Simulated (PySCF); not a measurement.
PySCF input (HF/def2-TZVPD):

```python
from pyscf import gto, scf, dft

mol = gto.M(
    atom='''
    Sb    0.03761511   -0.02343339    0.35166638
    F     0.65470262    1.33207423   -0.99347740
    F    -0.86785490   -1.19928501   -0.99929873
    ''',
    basis='def2-tzvpd',
    ecp='def2-tzvp',
    charge=-1,
    spin=0,
    verbose=4,
)

mf = scf.RHF(mol).density_fit(auxbasis='def2-universal-jkfit')
mf.conv_tol = 1e-9
mf.max_cycle = 100
mf.max_memory = 1500
mf.kernel()
if not mf.converged:
    mf = mf.newton()
    mf.kernel(mf.make_rdm1())
mf.analyze()
```

End of the output:

```
Extra cycle  E= -438.295239116971  delta_E= -2.84e-11  |g|= 2.79e-06  |ddm|= 1.36e-05
converged SCF energy = -438.295239116971
**** SCF Summaries ****
Total Energy =                        -438.295239116970777
Nuclear Repulsion Energy =             123.673960156999854
One-electron Energy =                 -955.399126967302777
Two-electron Energy =                  393.429927693332161
Two-electron Coulomb Energy =          432.274379039640962
DFT Exchange-Correlation Energy =      -38.844451346308801
HOMO-LUMO gap [eV] =                     7.374448077687371
**** MO energy ****
MO #1   energy= -26.0377370075328  occ= 2
MO #2   energy= -26.0377330765181  occ= 2
MO #3   energy= -6.33411775668569  occ= 2
MO #4   energy= -4.40783855216418  occ= 2
MO #5   energy= -4.40547792221754  occ= 2
MO #6   energy= -4.39374374412597  occ= 2
MO #7   energy= -1.45475765611476  occ= 2
MO #8   energy= -1.44091262769142  occ= 2
MO #9   energy= -1.42698009898819  occ= 2
MO #10  energy= -1.42661119789831  occ= 2
MO #11  energy= -1.42444286293553  occ= 2
MO #12  energy= -1.30605299132635  occ= 2
MO #13  energy= -1.29113736590668  occ= 2
MO #14  energy= -0.524304051772145 occ= 2
MO #15  energy= -0.419906895429835 occ= 2
MO #16  energy= -0.411440274543934 occ= 2
MO #17  energy= -0.409566445788117 occ= 2
MO #18  energy= -0.399949698307273 occ= 2
MO #19  energy= -0.38376056590271  occ= 2
MO #20  energy= -0.277883963095647 occ= 2
MO #21  energy= -0.055274430010094 occ= 2
MO #22  energy= 0.215731540515158  occ= 0
MO #23  energy= 0.216772592736752  occ= 0
MO #24  energy= 0.231893553493217  occ= 0
MO #25  energy= 0.267171801425916  occ= 0
MO #26  energy= 0.291602799902723  occ= 0
MO #27  energy= 0.314626704185665  occ= 0
MO #28  energy= 0.31465235783724   occ= 0
MO #29  energy= 0.3212057941705    occ= 0
MO #30  energy= 0.327293274727755  occ= 0
MO #31  energy= 0.346775117833861  occ= 0
MO #32  energy= 0.355323943336976  occ= 0
MO #33  energy= 0.36544222369354   occ= 0
MO #34  energy= 0.370231184566928  occ= 0
MO #35  energy= 0.375496282795353  occ= 0
MO #36  energy= 0.44000850634999   occ= 0
MO #37  energy= 0.472671796089157  occ= 0
MO #38  energy= 0.477811907628649  occ= 0
MO #39  energy= 0.544911768109028  occ= 0
MO #40  energy= 0.595183116655974  occ= 0
MO #41  energy= 0.649093568249955  occ= 0
MO #42  energy= 0.65301057886846   occ= 0
MO #43  energy= 0.674050376773673  occ= 0
MO #44  energy= 0.68211578439919   occ= 0
MO #45  energy= 0.73820922078368   occ= 0
MO #46  energy= 0.747272235114779  occ= 0
MO #47  energy= 0.761089705618833  occ= 0
MO #48  energy= 0.808421856771901  occ= 0
MO #49  energy= 0.852413313259326  occ= 0
MO #50  energy= 0.907966273965894  occ= 0
MO #51  energy= 0.936246532891571  occ= 0
MO #52  energy= 0.938642199376113  occ= 0
MO #53  energy= 0.945502341223407  occ= 0
MO #54  energy= 0.962496741115807  occ= 0
MO #55  energy= 0.997608014229255  occ= 0
MO #56  energy= 1.00394193249529   occ= 0
MO #57  energy= 1.11891231240149   occ= 0
MO #58  energy= 1.12358399452248   occ= 0
MO #59  energy= 1.13046870568635   occ= 0
MO #60  energy= 1.21190774748676   occ= 0
MO #61  energy= 1.23780206092887   occ= 0
MO #62  energy= 1.24373316771125   occ= 0
MO #63  energy= 1.25241109137291   occ= 0
MO #64  energy= 1.27675461518883   occ= 0
MO #65  energy= 1.40753048825255   occ= 0
MO #66  energy= 1.4352115692474    occ= 0
MO #67  energy= 1.50227685950498   occ= 0
MO #68  energy= 1.50668228814532   occ= 0
MO #69  energy= 1.50821603399063   occ= 0
MO #70  energy= 1.51053622785336   occ= 0
MO #71  energy= 1.53015685967685   occ= 0
MO #72  energy= 1.5554764129851    occ= 0
MO #73  energy= 1.62506493803085   occ= 0
MO #74  energy= 1.65206809490514   occ= 0
MO #75  energy= 1.79107066281018   occ= 0
MO #76  energy= 1.79143287075954   occ= 0
MO #77  energy= 1.80022855782596   occ= 0
MO #78  energy= 1.91599394719744   occ= 0
MO #79  energy= 2.04048668885633   occ= 0
MO #80  energy= 2.75787707494106   occ= 0
MO #81  energy= 2.76820194715649   occ= 0
MO #82  energy= 2.78961426602514   occ= 0
MO #83  energy= 2.7994678915405    occ= 0
MO #84  energy= 2.80182290252418   occ= 0
MO #85  energy= 2.81259867284299   occ= 0
MO #86  energy= 2.81812918926936   occ= 0
MO #87  energy= 2.84097591702248   occ= 0
MO #88  energy= 2.90069266938094   occ= 0
MO #89  energy= 2.96590115923652   occ= 0
MO #90  energy= 2.98971057733563   occ= 0
MO #91  energy= 3.01364045635028   occ= 0
MO #92  energy= 3.03113724661491   occ= 0
MO #93  energy= 3.0800139800482    occ= 0
MO #94  energy= 3.11123992319246   occ= 0
MO #95  energy= 3.16576962095225   occ= 0
MO #96  energy= 3.27955404059362   occ= 0
MO #97  energy= 4.02572611592675   occ= 0
MO #98  energy= 4.03519690972415   occ= 0
MO #99  energy= 4.03911901851992   occ= 0
MO #100 energy= 4.10760214329429   occ= 0
MO #101 energy= 4.26038822071111   occ= 0
MO #102 energy= 4.42599722389586   occ= 0
MO #103 energy= 4.46076475700682   occ= 0
MO #104 energy= 4.82324458761443   occ= 0
MO #105 energy= 4.88086990321236   occ= 0
MO #106 energy= 7.63324536125533   occ= 0
MO #107 energy= 7.63876289135201   occ= 0
MO #108 energy= 7.64009624010329   occ= 0
MO #109 energy= 7.64955674268989   occ= 0
MO #110 energy= 7.65095403874981   occ= 0
MO #111 energy= 7.65119105221161   occ= 0
MO #112 energy= 7.65132436913647   occ= 0
MO #113 energy= 7.65143030720428   occ= 0
MO #114 energy= 7.67798752127674   occ= 0
MO #115 energy= 7.68642584684655   occ= 0
MO #116 energy= 7.69658477462887   occ= 0
MO #117 energy= 7.69777206652772   occ= 0
MO #118 energy= 7.75626082201526   occ= 0
MO #119 energy= 7.7566580859946    occ= 0
MO #120 energy= 9.29728805083244   occ= 0
MO #121 energy= 9.32117566536605   occ= 0
MO #122 energy= 9.3221827851395    occ= 0
MO #123 energy= 9.32806870203677   occ= 0
MO #124 energy= 9.3393451702215    occ= 0
MO #125 energy= 9.35765667924917   occ= 0
MO #126 energy= 9.37253756569441   occ= 0
MO #127 energy= 9.38117582260938   occ= 0
MO #128 energy= 9.51947079051182   occ= 0
MO #129 energy= 9.53171382048677   occ= 0
MO #130 energy= 39.983731761492    occ= 0
MO #131 energy= 40.0637834125999   occ= 0
MO #132 energy= 40.0921094394375   occ= 0
MO #133 energy= 41.1341096561848   occ= 0
MO #134 energy= 59.1017373789751   occ= 0
MO #135 energy= 59.1692235261917   occ= 0
MO #136 energy= 113.667928150662   occ= 0

WARN: Weak orthogonality for localized orbitals 2.2944783514996665e-09

 ** Mulliken pop on meta-lowdin orthogonal AOs  **
 ** Mulliken pop  **
pop of  0 Sb 4s           1.79002
pop of  0 Sb 5s           1.85569
pop of  0 Sb 6s           0.02189
pop of  0 Sb 7s           0.00718
pop of  0 Sb 8s           0.00197
pop of  0 Sb 9s           0.00539
pop of  0 Sb 10s          0.09696
pop of  0 Sb 4px          0.01019
pop of  0 Sb 4py          0.28828
pop of  0 Sb 4pz          0.28238
pop of  0 Sb 5px          1.66436
pop of  0 Sb 5py          1.72325
pop of  0 Sb 5pz          1.72265
pop of  0 Sb 6px          0.22322
pop of  0 Sb 6py          1.06893
pop of  0 Sb 6pz          0.41169
pop of  0 Sb 7px          0.19409
pop of  0 Sb 7py          0.00587
pop of  0 Sb 7pz          0.00837
pop of  0 Sb 8px          0.06510
pop of  0 Sb 8py          0.00148
pop of  0 Sb 8pz          0.00146
pop of  0 Sb 4dxy         1.39035
pop of  0 Sb 4dyz         1.37388
pop of  0 Sb 4dz^2        1.37971
pop of  0 Sb 4dxz         1.37481
pop of  0 Sb 4dx2-y2      1.99501
pop of  0 Sb 5dxy         0.24373
pop of  0 Sb 5dyz         0.25090
pop of  0 Sb 5dz^2        0.26026
pop of  0 Sb 5dxz         0.25885
pop of  0 Sb 5dx2-y2      0.00815
pop of  0 Sb 6dxy         0.17739
pop of  0 Sb 6dyz         0.18439
pop of  0 Sb 6dz^2        0.20505
pop of  0 Sb 6dxz         0.17957
pop of  0 Sb 6dx2-y2      0.00295
pop of  0 Sb 7dxy         0.18193
pop of  0 Sb 7dyz         0.18276
pop of  0 Sb 7dz^2        0.20067
pop of  0 Sb 7dxz         0.17356
pop of  0 Sb 7dx2-y2      0.00118
pop of  0 Sb 4f-3         0.00018
pop of  0 Sb 4f-2         0.00078
pop of  0 Sb 4f-1         0.00070
pop of  0 Sb 4f+0         0.00034
pop of  0 Sb 4f+1         0.00031
pop of  0 Sb 4f+2         0.00048
pop of  0 Sb 4f+3         0.00024
pop of  0 Sb 5f-3         0.00353
pop of  0 Sb 5f-2         0.00126
pop of  0 Sb 5f-1         0.00200
pop of  0 Sb 5f+0         0.00098
pop of  0 Sb 5f+1         0.00127
pop of  0 Sb 5f+2         0.00148
pop of  0 Sb 5f+3         0.00045
pop of  1 F 1s            1.99998
pop of  1 F 2s            1.99278
pop of  1 F 3s            0.03165
pop of  1 F 4s            0.01044
pop of  1 F 5s            0.00420
pop of  1 F 6s            0.00350
pop of  1 F 2px           1.97869
pop of  1 F 2py           1.94089
pop of  1 F 2pz           1.94206
pop of  1 F 3px           0.05307
pop of  1 F 3py           0.03846
pop of  1 F 3pz           0.01945
pop of  1 F 4px           0.02964
pop of  1 F 4py           0.01619
pop of  1 F 4pz           0.01061
pop of  1 F 5px           0.01206
pop of  1 F 5py           0.00838
pop of  1 F 5pz           0.00915
pop of  1 F 3dxy          0.00365
pop of  1 F 3dyz          0.00702
pop of  1 F 3dz^2         0.00206
pop of  1 F 3dxz          0.00537
pop of  1 F 3dx2-y2       0.00431
pop of  1 F 4dxy          0.00859
pop of  1 F 4dyz          0.00946
pop of  1 F 4dz^2         0.00415
pop of  1 F 4dxz          0.01660
pop of  1 F 4dx2-y2       0.01267
pop of  1 F 5dxy          0.01285
pop of  1 F 5dyz          0.01037
pop of  1 F 5dz^2         0.00663
pop of  1 F 5dxz          0.02940
pop of  1 F 5dx2-y2       0.02130
pop of  1 F 4f-3          0.00005
pop of  1 F 4f-2          0.00024
pop of  1 F 4f-1          0.00016
pop of  1 F 4f+0          0.00010
pop of  1 F 4f+1          0.00006
pop of  1 F 4f+2          0.00018
pop of  1 F 4f+3          0.00009
pop of  2 F 1s            1.99998
pop of  2 F 2s            1.99273
pop of  2 F 3s            0.03133
pop of  2 F 4s            0.01037
pop of  2 F 5s            0.00414
pop of  2 F 6s            0.00341
pop of  2 F 2px           1.96849
pop of  2 F 2py           1.95169
pop of  2 F 2pz           1.94165
pop of  2 F 3px           0.05492
pop of  2 F 3py           0.03603
pop of  2 F 3pz           0.01933
pop of  2 F 4px           0.02981
pop of  2 F 4py           0.01475
pop of  2 F 4pz           0.01059
pop of  2 F 5px           0.01253
pop of  2 F 5py           0.00729
pop of  2 F 5pz           0.00909
pop of  2 F 3dxy          0.00353
pop of  2 F 3dyz          0.00652
pop of  2 F 3dz^2         0.00192
pop of  2 F 3dxz          0.00575
pop of  2 F 3dx2-y2       0.00445
pop of  2 F 4dxy          0.00616
pop of  2 F 4dyz          0.01206
pop of  2 F 4dz^2         0.00377
pop of  2 F 4dxz          0.01446
pop of  2 F 4dx2-y2       0.01528
pop of  2 F 5dxy          0.00729
pop of  2 F 5dyz          0.01662
pop of  2 F 5dz^2         0.00629
pop of  2 F 5dxz          0.02396
pop of  2 F 5dx2-y2       0.02696
pop of  2 F 4f-3          0.00006
pop of  2 F 4f-2          0.00029
pop of  2 F 4f-1          0.00011
pop of  2 F 4f+0          0.00009
pop of  2 F 4f+1          0.00008
pop of  2 F 4f+2          0.00013
pop of  2 F 4f+3          0.00008
 ** Mulliken atomic charges  **
charge of    0Sb =      1.51050
charge of    1F =     -1.25649
charge of    2F =     -1.25401

WARN: System has nonzero charge -1; the dipole moment is origin-dependent.
Location of origin: [0. 0. 0.]

Dipole moment(X, Y, Z, Debye):  0.25094, -0.15633,  2.34607
```

The meta-Löwdin populations and charges printed here are an artefact of the orbital projection for Sb with its ECP and should not be read chemically: the filled Sb 4p shell appears nearly empty, and the two equivalent F atoms get unequal charges beyond −1. Ordinary Mulliken charges for this run are Sb +0.39 and F −0.70 each.
